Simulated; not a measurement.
`C[S][Ti]([Cl])([Cl])[Cl]`. The species carries charge 0 and has multiplicity 1.

```xyz
9

C    -0.6111   -1.3060    0.7134
S     1.0881   -0.7867    0.3186
Ti    0.6840    1.1816   -0.6555
Cl   -0.6159    0.8120   -2.3684
Cl    2.6380    1.9461   -1.1992
Cl   -0.3681    2.4288    0.7931
H    -1.0833   -0.5900    1.3847
H    -1.1983   -1.4135   -0.1976
H    -0.5336   -2.2724    1.2110
```

What are the harmonic wavenumbers in cm⁻¹ at PBE0-D4/def2-TZVP (finite differences of forces, unscaled)? (Best estimate.)

The calculation gave: 28, 86, 91, 110, 115, 124, 136, 156, 382, 478, 492, 514, 710, 960, 962, 1340, 1461, 1466, 3068, 3164, 3169.

Is this a minimum?

Yes, all 21 modes are real.

Give the ideal-gas thermochemistry at 298.15 K and 1 bar (rigid rotor, harmonic oscillator; point group Cs, symmetry number 1).

Zero-point energy 113.7 kJ/mol; H(298) − E = 142.1 kJ/mol; entropy 435.4 J/(mol·K), of which translation 175.0, rotation 126.8, vibration 133.5; G(298) − E = 12.3 kJ/mol. Modes under 100 cm⁻¹ are hindered rotations or soft bends, so the harmonic entropy is rough.

Rotational constants (cm⁻¹)?

0.03671, 0.02947, 0.02913.

Wall-clock times of runs on this molecule (9 atoms): PBE0-D4/def2-TZVP relaxation, 28 s; PBE0-D4/def2-TZVP vibrational analysis, 2.2 min. They ran on 8 threads of Arm Neoverse V2. The hosts were shared with other jobs. The program was a development build.
